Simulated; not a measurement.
Reactions of `FB[SiH3]`.

Gas-phase electronic energies from the program, PBE0-D4/def2-TZVP geometries. CCSD(T)/CBS is the MP2 limit (def2-TZVPP, def2-QZVPP) plus CCSD(T) − MP2 in def2-TZVPP, frozen cores. This one scheme is used for every species. DFT in def2-TZVPP. B3LYP here is the variant with VWN-RPA as its local correlation; programs differ in this. For As, Br, Ge, Se outer-core shells are correlated without core-valence functions, which leaves a few kJ/mol of doubt a bond. Scalar relativity is left out up to krypton. One conformer a species, not always the lowest. Close contacts that the SMILES don't draw, and that count in the energies: S···Al 2.50 Å in `[CH3][AlH][CH2]S`.

```csv
reaction,r2SCAN-D4 (kcal/mol),MP2/CBS(def2) (kcal/mol),B3LYP-D4 (kcal/mol)
`FB[SiH3]` + `NBS` → `[SiH3]NBS` + `BF`,-14.8,-19.4,-16.1
`FB[SiH3]` + `[SiH3]O[Si](Cl)(Cl)Cl` → `FB[SiH2]Cl` + `[SiH3]O[SiH](Cl)Cl`,0.9,0.6,0.7
`FB[SiH3]` + `[CH3][AlH][CH2]S` → `FB[SiH2]S` + `[CH3][AlH][CH3]`,-20.9,-22.2,-21.8
`FB[SiH3]` + `NC[SiH2][GeH3]` → `NC[SiH2]BF` + `[SiH3][GeH3]`,0.3,0.7,0.5
`FB[SiH3]` + `C=O` → `O=CB[SiH3]` + H–F,29.7,30.1,32.4
`FB[SiH3]` + `C[SeH]` → `C[Se]BF` + SiH₄,-26.2,-28.0,-25.0
`FB[SiH3]` + `C[N]([SiH3])[GeH3]` → `C[N]([GeH3])BF` + `[SiH3][SiH3]`,-31.5,-28.8,-29.9
`FB[SiH3]` + `OCC[AsH2]` → `[SiH3]C[AsH2]` + `OCBF`,-16.7,-17.7,-16.3
`FB[SiH3]` + `BO` → `BOBF` + SiH₄,-36.2,-38.1,-36.7
`FB[SiH3]` + `OB(O)Br` → `OB(Br)O[SiH3]` + `BF`,-26.5,-31.0,-28.2
```

(1) Give the CCSD(T)/CBS values in the same order. (Best estimate.)

Largest T1 diagnostic: 0.021, for `O=CB[SiH3]`.

Answers

(1) The calculation gave: -17.0, 0.4, -21.4, 0.5, 30.8, -25.7, -29.3, -16.1, -36.6, -28.5 kcal/mol.

Wall times of runs on species here (2 to 13 atoms): PBE0-D4/def2-TZVPP single point (29 runs), 0.15 to 20 s each on 2 to 4 threads, plus one NVIDIA H100 GPU for one of the runs; PBE0-D4/def2-TZVP vibrational analysis (25 runs), 1.2 s to 9.5 min each on 2 to 4 threads, plus one NVIDIA H100 GPU for one of the runs. They ran on various AMD EPYC, Arm Neoverse and Intel Xeon processors (where recorded). Some hosts and some GPUs were shared with other jobs. The program was a development build.
